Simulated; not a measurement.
Program: an electronic-structure code.

Input:

```yaml
crystal:
  periodic: [false, false, false]
  atoms:
    - { symbol: C, position_ang: [-0.203737, -1.496852, 0.111498] }
    - { symbol: C, position_ang: [0.561718, -0.182009, 0.113232] }
    - { symbol: F, position_ang: [1.364353, -0.195582, 1.302305] }
    - { symbol: Si, position_ang: [1.844045, -0.039031, -1.312284] }
    - { symbol: "N", position_ang: [-0.306642, 0.944802, 0.119146] }
    - { symbol: Si, position_ang: [-1.857138, 1.089691, 0.935356] }
    - { symbol: H, position_ang: [-0.839439, -1.585296, -0.781789] }
    - { symbol: H, position_ang: [0.494168, -2.345635, 0.139902] }
    - { symbol: H, position_ang: [-0.840348, -1.568634, 1.009918] }
    - { symbol: H, position_ang: [2.458996, 1.317631, -1.228895] }
    - { symbol: H, position_ang: [2.895654, -1.084025, -1.17122] }
    - { symbol: H, position_ang: [1.164999, -0.192886, -2.631524] }
    - { symbol: H, position_ang: [0.182277, 1.826746, -0.012862] }
    - { symbol: H, position_ang: [-1.830886, 0.720359, 2.382214] }
    - { symbol: H, position_ang: [-2.223715, 2.526649, 0.798082] }
    - { symbol: H, position_ang: [-0.053737, -1.396852, 0.111498] }
basis:
  gaussian: { orbitals: def2-SVP }
hamiltonian:
  xc: b3lyp
  dispersion: d4
neb:
  order_check: false
  images: 9
  f_tol: 0.05
  max_iterations: 8
  initial_path: idpp
  max_displacement: 0.5
  optimiser: lbfgs
  final_atoms:
    - { symbol: C, position_ang: [-0.32716034, -1.47358906, -0.13634176] }
    - { symbol: C, position_ang: [0.53545428, -0.24252765, 0.09839192] }
    - { symbol: F, position_ang: [1.27228205, -0.50240497, 1.30237125] }
    - { symbol: Si, position_ang: [1.89985371, 0.00344585, -1.23403179] }
    - { symbol: "N", position_ang: [-0.2432483, 0.93847725, 0.24390044] }
    - { symbol: Si, position_ang: [-1.80660876, 1.08859008, 1.0346879] }
    - { symbol: H, position_ang: [-0.91741095, -1.37378429, -1.05898678] }
    - { symbol: H, position_ang: [0.30006956, -2.37346484, -0.20778486] }
    - { symbol: H, position_ang: [-1.01686679, -1.62423244, 0.71166764] }
    - { symbol: H, position_ang: [2.61384919, 1.27375405, -0.91443808] }
    - { symbol: H, position_ang: [2.85703507, -1.1371021, -1.21036679] }
    - { symbol: H, position_ang: [1.28512542, 0.10946527, -2.58905729] }
    - { symbol: H, position_ang: [0.31654245, 1.78747205, 0.26001062] }
    - { symbol: H, position_ang: [-2.05104764, 2.55546436, 1.1146274] }
    - { symbol: H, position_ang: [-2.87841626, 0.44585438, 0.22269359] }
    - { symbol: H, position_ang: [-1.86225168, 0.50218307, 2.40705759] }
```

Launched with:

```bash
$ dft run input.yaml --threads 2 --pin off --max-ram 3072MiB --backend cpu --events-out ev --progress --plain --runs-dir out
```

Question: What happens when this is run, and what is wrong with the input?

Answer: The last atom was typed 0.18 Å from the first. The program accepted the input, but its numbers aren't properties of this system. The calculation hadn't finished when its time ran out.

```
WARN: NEB end point (image 0): max|allowed force component| = 1.651e3 eV/Å (the criterion of neb.relax_end_points is 1.000e-2). That is over neb.f_tol: it is no minimum, so the barrier can be far off. Relax it first
NEB end point (image 10): max|allowed force component| = 1.450e-2 eV/Å (the criterion of neb.relax_end_points is 1.000e-2)
NEB iter   1: max|band force component| = 1.155e2 eV/Å  barrier→ = 0.0000 eV  barrier← = 236.9715 eV  Δτ_max = 0.5000 Å  (418 SCF iters)
Error: SIGTERM received: run cancelled behind 261 evaluations of the mean field
```

Cost: the B3LYP-D4/def2-SVP path search behind this (16 atoms in its input) was stopped at its time limit after 90 s of wall time on 2 threads of Intel Xeon 6975P-C (Granite Rapids), with a peak memory of 0.45 GiB. The host was shared, and the program was a development build.
